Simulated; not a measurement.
# Ligand exchange: Sn(CH3)(SH) + BH(CH3)(SH) → Sn(SH)2 + BH(CH3)2

Species: Sn(CH3)(SH), singlet; BH(CH3)(SH), singlet; Sn(SH)2, singlet; BH(CH3)2, singlet. The partners trade CH3 for SH: Sn–CH3 and B–SH bonds give way to Sn–SH and B–CH3.

Shapes, held fixed at every level: PBE0-D4/def2-TZVP. Flexible molecules stand in one conformer, not always the lowest. Programs: an electronic-structure code. Electronic energies: no zero-point or thermal term.

| level | kind | ΔE (kJ/mol) | less CCSD(T)/def2-TZVPP | core time (sum over the molecules) |
| --- | --- | --- | --- | --- |
| PBE-D4/def2-TZVPP | GGA | -37.9 | -8.9 | 15 s |
| r2SCAN-D4/def2-TZVPP | meta-GGA | -40.5 | -11.5 | 26 s |
| PBE0-D4/def2-TZVPP | global hybrid | -38.8 | -9.8 | 17 s |
| B2PLYP/def2-TZVPP | double hybrid | -38.1 | -9.1 | 31 s |
| MP2/def2-TZVPP | perturbation theory | -31.0 | -2.0 | – |
| CCSD/def2-TZVPP | coupled cluster or CI | -30.8 | -1.8 | – |
| CCSD(T)/def2-TZVPP | coupled cluster or CI | -29.0 | 0.0 | 2.8 min |

The highest level, CCSD(T)/def2-TZVPP, gives ΔE = -29.0 kJ/mol; the levels span -40.5 to -29.0. The column of differences is taken from that level and isn't an error. No measured value is set beside it here. For atoms past krypton def2 sets carry core potentials with scalar relativity. Outer-core shells of Sn are correlated in most correlated rows, in sets that cover them unevenly. Core time is wall time times threads, on shared x86 and Arm servers, and rough.

Cost: 23 timed runs behind this (inputs of 5 to 10 atoms) took 1.3 to 88 s of wall time each (median 3.4 s), on 2 threads of AMD EPYC 7R13 (where recorded), plus one NVIDIA H100 GPU for one of the runs. Some hosts and some GPUs were shared, and the program was a development build.
